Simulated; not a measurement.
Reactions of CH₅AlOSe (`C[Se][AlH][OH]`).

Gas-phase electronic energies from the program, PBE0-D4/def2-TZVP geometries. CCSD(T)/CBS adds triple-zeta CCSD(T) − MP2 to the extrapolated MP2 energy (def2 sets, frozen cores). This one scheme is used for every species. DFT in def2-TZVPP. Elements past krypton have def2 core potentials. For Ga, I, In, Se outer-core shells are correlated without core-valence functions, which leaves a few kJ/mol of doubt a bond. Scalar relativity is left out up to krypton. Each species was taken in one conformer, which may not be the lowest. Close contacts that the SMILES don't draw, and that count in the energies: Al···S 2.63 Å in `C[SiH](S)[AlH][OH]`; F···Al 2.04 Å in `[OH][AlH][S]BF`.

```tsv
reaction	CCSD/CBS(def2) (eV)	PBE0-D4 (eV)	MP2/CBS(def2) (eV)	HF/CBS(def2) (eV)	CCSD(T)/CBS(def2) (eV)
`C[Se][AlH][OH]` + `C#[C][InH][Cl]` → `C[Se][InH][Cl]` + `C#[C][AlH][OH]`	-0.37	-0.36	-0.39	-0.35	-0.37
`C[Se][AlH][OH]` + `N=CCO` → `C[Se]CC=N` + `[OH][AlH][OH]`	-0.65	-0.49	-0.77	-0.50	-0.67
`C[Se][AlH][OH]` + HI → `[OH][AlH][I]` + `C[SeH]`	-0.45	-0.42	-0.47	-0.55	-0.43
`C[Se][AlH][OH]` + acetylene → `C#C[Se]C` + `[OH][AlH2]`	1.58	1.50	1.55	1.56	1.57
`C[Se][AlH][OH]` + `B[SiH](C)S` → `B[Se]C` + `C[SiH](S)[AlH][OH]`	0.08	-0.12	0.00	0.40	0.00
`C[Se][AlH][OH]` + H₂ → `C[Se][AlH2]` + H₂O	1.18	1.14	1.30	1.10	1.21
`C[Se][AlH][OH]` + `[SiH3][GaH][Cl]` → `C[Se][GaH][Cl]` + `[OH][AlH][SiH3]`	0.25	0.22	0.26	0.26	0.24
`C[Se][AlH][OH]` + `BS` → `C[Se][AlH][BH]S` + H₂O	1.60	1.44	1.63	1.84	1.55
`C[Se][AlH][OH]` + `FBS` → `[OH][AlH][S]BF` + `C[SeH]`	-0.08	-0.05	-0.12	0.03	-0.10
`C[Se][AlH][OH]` + H₂ → `[OH][AlH2]` + `C[SeH]`	1.02	1.05	1.17	0.80	1.07
```

Largest T1 diagnostic: 0.015, for `BS`.

Wall times of runs on species here (2 to 12 atoms): PBE0-D4/def2-TZVPP single point (26 runs), 0.05 to 8.5 s each on 2 to 4 threads; PBE0-D4/def2-TZVP vibrational analysis (22 runs), 0.15 s to 5.8 min each on 2 to 4 threads, plus one NVIDIA H100 GPU for one of the runs. They ran on various AMD EPYC, Arm Neoverse and Intel Xeon processors (where recorded). Some hosts and some GPUs were shared with other jobs. The program was a development build.
